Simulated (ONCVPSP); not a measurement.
Building the ONCV potential for Ra (PBE, non-relativistic).

Input for ONCVPSP 4.0.1:

```
# ATOM AND REFERENCE CONFIGURATION
# atsym  z   nc   nv     iexc    psfile
  Ra 88.00   13    3        4      upf
#
#   n    l    f
    1    0    2.00
    2    0    2.00
    2    1    6.00
    3    0    2.00
    3    1    6.00
    3    2   10.00
    4    0    2.00
    4    1    6.00
    4    2   10.00
    4    3   14.00
    5    0    2.00
    5    1    6.00
    5    2   10.00
    6    0    2.00
    6    1    6.00
    7    0    1.00
#
# PSEUDOPOTENTIAL AND OPTIMIZATION
# lmax
    2
#
#   l,   rc,      ep,       ncon, nbas, qcut
    0    2.95    0.00    4    8    5.30
    1    2.50    0.00    3    8    3.10
    2    2.25    0.18    3    7    4.10
#
# LOCAL POTENTIAL
# lloc, lpopt,  rc(5),   dvloc0
    4    3    1.55    3.00
#
# VANDERBILT-KLEINMAN-BYLANDER PROJECTORs
# l, nproj, debl
    0    2    1.30
    1    1    0.80
    2    2    1.60
#
# MODEL CORE CHARGE
# icmod, fcfact, rcfact
    0    0.00    0.00
#
# LOG DERIVATIVE ANALYSIS
# epsh1, epsh2, depsh
   -3.00    5.00    0.02
#
# OUTPUT GRID
# rlmax, drl
    6.00    0.01
#
# TEST CONFIGURATIONS
# ncnf
    4
# nvcnf
#   n    l    f
    3
    6    0    2.00
    6    1    6.00
    7    0    2.00
#
    3
    6    0    2.00
    6    1    6.00
    7    0    0.00
#
    3
    6    0    2.00
    6    1    6.00
    7    0    1.50
#
    4
    6    0    2.00
    6    1    6.00
    7    0    0.00
    7    1    2.00
#
```

Command:

```bash
oncvpspnr.x < Ra.dat > Ra.out
```

Resulting log (shortened: citation, most of the input echo, consistency checks and plot data are left out):

```
ONCVPSP  (Optimized Norm-Conservinng Vanderbilt PSeudopotential)
scalar-relativistic version 4.0.1

#   n    l    f        energy (Ha)
    1    0    2.00    -3.3650342E+03
    2    0    2.00    -5.7757326E+02
    2    1    6.00    -5.5783074E+02
    3    0    2.00    -1.4288761E+02
    3    1    6.00    -1.3333656E+02
    3    2   10.00    -1.1550079E+02
    4    0    2.00    -3.4768044E+01
    4    1    6.00    -3.0443382E+01
    4    2   10.00    -2.2409305E+01
    4    3   14.00    -1.1363828E+01
    5    0    2.00    -7.3396473E+00
    5    1    6.00    -5.7436877E+00
    5    2   10.00    -3.0112878E+00
    6    0    2.00    -1.2368314E+00
    6    1    6.00    -8.2075823E-01
    7    0    1.00    -2.5617022E-01

Reference configufation results
  iterations    26
  all-electron total energy (Ha)   -2.30979840D+04

Begin loop to  construct optimized pseudo wave functions
and semi-local pseudopoentials for all angular momenta

Calculating optimized projector #   1

 for l=   0

    Fraction of norm inside rc  0.947991
    Optimizing pswf for qcut=   5.29 a_B^-1,  ecut=  14.01 Ha
    Residual kinetic energy error=  1.51D-08 Ha

    Energy error per electron        Cutoff
         Ha          eV             Ha
         0.01000     0.27211        5.57
         0.00100     0.02721        7.53
         0.00010     0.00272        9.12
         0.00001     0.00027       10.49

Calculating optimized projector #   2

 for l=   0

    Fraction of norm inside rc  0.089225
    Optimizing pswf for qcut=   5.29 a_B^-1,  ecut=  14.01 Ha
    Residual kinetic energy error=  3.58D-09 Ha

    Energy error per electron        Cutoff
         Ha          eV             Ha
         0.01000     0.27211        4.69
         0.00100     0.02721        7.02
         0.00010     0.00272        8.90
         0.00001     0.00027       10.44

Calculating optimized projector #   1

 for l=   1

    Fraction of norm inside rc  0.735069
    Optimizing pswf for qcut=   3.10 a_B^-1,  ecut=   4.81 Ha
    Residual kinetic energy error=  7.53D-04 Ha

    Energy error per electron        Cutoff
         Ha          eV             Ha
         0.01000     0.27211        2.36
         0.00100     0.02721        3.96
         0.00010     0.00272       33.22
         0.00001     0.00027       61.19

WARNING wellstate: moderately localized bound state found for n= 6 l=  2
WARNING scattering state with energy  0.05000000
WARNING will be used for the first projector

   Wellstate for l =  2  n =  7
     eigenvalue =   0.0500
     asymptotic potential =   0.5500
     half-point radius =  9.1377

   Wellstate for l =  2  n =  8
     eigenvalue =   1.6500
     asymptotic potential =   2.1500
     half-point radius =  4.5806

Calculating optimized projector #   1

 for l=   2

    Fraction of norm inside rc  0.094749
    Optimizing pswf for qcut=   4.11 a_B^-1,  ecut=   8.43 Ha
    Residual kinetic energy error=  3.77D-05 Ha

    Energy error per electron        Cutoff
         Ha          eV             Ha
         0.01000     0.27211        2.44
         0.00100     0.02721        3.68
         0.00010     0.00272        7.18
         0.00001     0.00027       14.55

Calculating optimized projector #   2

 for l=   2

    Fraction of norm inside rc  0.122870
    Optimizing pswf for qcut=   4.11 a_B^-1,  ecut=   8.43 Ha
    Residual kinetic energy error=  5.86D-04 Ha

    Energy error per electron        Cutoff
         Ha          eV             Ha
         0.01000     0.27211        4.20
         0.00100     0.02721        7.43
         0.00010     0.00272       45.64
         0.00001     0.00027       78.89

Construct Vanderbilt / Kleinmman-Bylander projectors

B matrix Hermiticity error, ll=   0
   1   2    3.5794E-09

  Orthonormal projector coefficients  5.0856E+00  6.9132E-01

B matrix Hermiticity error, ll=   2
   1   2   -1.9516E-08

  Orthonormal projector coefficients  3.0878E+00  5.4380E-01

Pseudoatom total energy  -22.731676

Diagnostic tests using Vanderbilt-Kleinman-Bylander pseudopotentials
  1 or more projectors used as specified by nproj input data

   l    rcore       rmatch      e in        delta e   norm test  slope test

   0   2.9515145   3.0411288  -1.2368314   0.0000000   1.0000001   1.0000001
   0   2.9515145   3.0411288  -0.2561702   0.0000000   1.0000000   1.0000000

   1   2.5113049   2.5875535  -0.8207582   0.0000748   1.0000016   1.0001415

   2   2.2549441   2.3234091   0.0500000   0.0000119   0.9999293   0.9999293
   2   2.2549441   2.3234091   1.6500000   0.0000625   1.0000933   1.0000933

 Testing for bound ghosts
   n   l    E NL Schr. Eq   E Basis Diag.   E Cutoff

   1   0       -1.236831       -1.236818     30.38
   2   0       -0.256170       -0.249059     30.38

   2   1       -0.820683       -0.820662     35.32

   3   2       -0.269900       -0.260270     50.60

 Testing for highly-localized positive-energy ghosts
       l    <radius>/rc     E Basis Diag.   E Cutoff

       0        0.227395        1.100295     30.38  WARNING - GHOST(+)

Test configuration 0

   n   l     f        eae           eps        diff
   1   0  2.0000-3365.03420694
   2   0  2.0000 -577.57325647
   2   1  6.0000 -557.83073795
   3   0  2.0000 -142.88760519
   3   1  6.0000 -133.33655504
   3   2 10.0000 -115.50079297
   4   0  2.0000  -34.76804408
   4   1  6.0000  -30.44338156
   4   2 10.0000  -22.40930489
   4   3 14.0000  -11.36382791
   5   0  2.0000   -7.33964726
   5   1  6.0000   -5.74368770
   5   2 10.0000   -3.01128777
   6   0  2.0000   -1.23683144   -1.23683140    3.24D-08
   6   1  6.0000   -0.82075823   -0.82068346    7.48D-05
   7   0  1.0000   -0.25617022   -0.25617022    0.00D+00

    Total energies and differences
      AE_ref= -2.30979840D+04  AE_tst= -2.30979840D+04  dif=  0.00D+00
      PS_ref= -2.27316762D+01  PS_tst= -2.27316762D+01  dif=  3.55D-15
      PSP excitation error= -3.55D-15

Test configuration 1

   n   l     f        eae           eps        diff
   1   0  2.0000-3364.84116794
   2   0  2.0000 -577.38033858
   2   1  6.0000 -557.63781664
   3   0  2.0000 -142.69473302
   3   1  6.0000 -133.14367897
   3   2 10.0000 -115.30790911
   4   0  2.0000  -34.57527527
   4   1  6.0000  -30.25061427
   4   2 10.0000  -22.21653981
   4   3 14.0000  -11.17106283
   5   0  2.0000   -7.14729138
   5   1  6.0000   -5.55139469
   5   2 10.0000   -2.81920488
   6   0  2.0000   -1.04661840   -1.04679084   -1.72D-04
   6   1  6.0000   -0.63175950   -0.63179816   -3.87D-05
   7   0  2.0000   -0.10996159   -0.10996994   -8.36D-06

    Total energies and differences
      AE_ref= -2.30979840D+04  AE_tst= -2.30981657D+04  dif= -1.82D-01
      PS_ref= -2.27316762D+01  PS_tst= -2.29133801D+01  dif= -1.82D-01
      PSP excitation error=  8.05D-06

Test configuration 2

   n   l     f        eae           eps        diff
   1   0  2.0000-3365.26201880
   2   0  2.0000 -577.80084559
   2   1  6.0000 -558.05833066
   3   0  2.0000 -143.11511189
   3   1  6.0000 -133.56406888
   3   2 10.0000 -115.72832196
   4   0  2.0000  -34.99535205
   4   1  6.0000  -30.67068652
   4   2 10.0000  -22.63660574
   4   3 14.0000  -11.59112921
   5   0  2.0000   -7.56615996
   5   1  6.0000   -5.97007894
   5   2 10.0000   -3.23728109
   6   0  2.0000   -1.45885419   -1.45838603    4.68D-04
   6   1  6.0000   -1.04001299   -1.03958628    4.27D-04

    Total energies and differences
      AE_ref= -2.30979840D+04  AE_tst= -2.30976477D+04  dif=  3.36D-01
      PS_ref= -2.27316762D+01  PS_tst= -2.23954340D+01  dif=  3.36D-01
      PSP excitation error=  3.50D-05

Test configuration 3

   n   l     f        eae           eps        diff
   1   0  2.0000-3364.93296321
   2   0  2.0000 -577.47208627
   2   1  6.0000 -557.72956570
   3   0  2.0000 -142.78646296
   3   1  6.0000 -133.23541042
   3   2 10.0000 -115.39964357
   4   0  2.0000  -34.66696508
   4   1  6.0000  -30.34230349
   4   2 10.0000  -22.30822816
   4   3 14.0000  -11.26275117
   5   0  2.0000   -7.23882043
   5   1  6.0000   -5.64289924
   5   2 10.0000   -2.91062703
   6   0  2.0000   -1.13732392   -1.13743552   -1.12D-04
   6   1  6.0000   -0.72200592   -0.72200694   -1.02D-06
   7   0  1.5000   -0.18102533   -0.18103444   -9.11D-06

    Total energies and differences
      AE_ref= -2.30979840D+04  AE_tst= -2.30980931D+04  dif= -1.09D-01
      PS_ref= -2.27316762D+01  PS_tst= -2.28408225D+01  dif= -1.09D-01
      PSP excitation error=  3.30D-06

Test configuration 4

   n   l     f        eae           eps        diff
   1   0  2.0000-3364.90768849
   2   0  2.0000 -577.44693504
   2   1  6.0000 -557.70436072
   3   0  2.0000 -142.76144678
   3   1  6.0000 -133.21038567
   3   2 10.0000 -115.37461435
   4   0  2.0000  -34.64196402
   4   1  6.0000  -30.31730011
   4   2 10.0000  -22.28322445
   4   3 14.0000  -11.23775309
   5   0  2.0000   -7.21364719
   5   1  6.0000   -5.61767632
   5   2 10.0000   -2.88526553
   6   0  2.0000   -1.11127267   -1.10052633    1.07D-02
   6   1  6.0000   -0.69464733   -0.68473798    9.91D-03
   7   1  2.0000   -0.07615020   -0.07621107   -6.09D-05

    Total energies and differences
      AE_ref= -2.30979840D+04  AE_tst= -2.30980400D+04  dif= -5.60D-02
      PS_ref= -2.27316762D+01  PS_tst= -2.27938011D+01  dif= -6.21D-02
      PSP excitation error=  6.09D-03
```

oncvpspnr.x prints “scalar-relativistic version” in its banner although the run is non-relativistic.

The run took about 5.2 s on one core of a shared server CPU.
